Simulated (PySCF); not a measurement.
Si(F)(Cl)(Me)2 (C2H6ClFSi), SMILES C[Si](Cl)(C)F. Heavy atoms are numbered as in [CH3:1][Si:2]([CH3:3])([F:4])[Cl:5]. Hydrogens are named by the atom that carries them.

Geometry optimised at ωB97X-D3(BJ)/def2-SVP.

Calculation: HF/def2-TZVP run with PySCF.

Atomic charges (e), one atom of each kind:

| atom | meta-Löwdin | IAO | Mulliken | Löwdin |
|---|---|---|---|---|
| C1 (CH3) | -0.59 | -0.73 | -0.51 | ___ |
| Si2 | 1.39 | 1.55 | 0.98 | -0.07 |
| F4 | -0.56 | -0.59 | -0.42 | -0.06 |
| Cl5 | -0.35 | -0.38 | -0.33 | ___ |
| H on C1 | 0.12 | 0.15 | 0.14 | ___ |

What belongs in the gaps? (Estimate from the structure and the level; the computed values follow.)


- C1 (CH3), Löwdin: -0.42
- Cl5, Löwdin: 0.20
- H on C1, Löwdin: 0.13

Give the Mayer and Wiberg (Löwdin basis) orders of the bonds. (An estimate is asked for; the answer gives what the named calculation found.)


```tsv
bond	Mayer	Wiberg
C1–Si2	1.02	1.19
Si2–C3	1.02	1.19
Si2–F4	0.94	1.57
Si2–Cl5	1.05	1.73
```
